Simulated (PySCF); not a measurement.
Diethyl ether, C4H10O, SMILES CCOCC (GFN2-xTB optimised geometry):

```
15

C     -0.129    -2.148    -3.318
C      0.304    -1.075    -2.331
O     -0.232    -1.394    -1.065
C      0.248    -0.609     0.000
C     -0.265     0.830     0.000
H      0.233    -3.119    -2.993
H     -1.214    -2.184    -3.368
H      0.268    -1.928    -4.306
H      1.404    -1.035    -2.269
H     -0.054    -0.092    -2.669
H      1.350    -0.609     0.000
H     -0.101    -1.123     0.900
H      0.028     1.319     0.925
H     -1.350     0.835    -0.074
H      0.146     1.394    -0.834
```

Level of theory: PBE0/def2-TZVP run with PySCF.

**Question.** What are the frontier orbital energies and the dipole moment?

**Answer.** HOMO-2 -9.62 eV, HOMO-1 -8.72 eV, HOMO -7.26 eV, LUMO 1.34 eV, LUMO+1 1.85 eV; dipole moment 1.15 D.

On the same geometry PBE/def2-TZVP run with PySCF gives HOMO-2 -8.18 eV, HOMO-1 -7.20 eV, HOMO -5.70 eV, LUMO 0.54 eV, LUMO+1 1.06 eV; dipole moment 1.06 D.

Meta-Löwdin charges at PBE0/def2-TZVP: C1 -0.35, C2 0.01, O3 -0.40, C4 0.01, C5 -0.37, H6 0.12, H7 0.12, H8 0.12, H9 0.09, H10 0.09, H11 0.09, H12 0.12, H13 0.12, H14 0.12, H15 0.11.
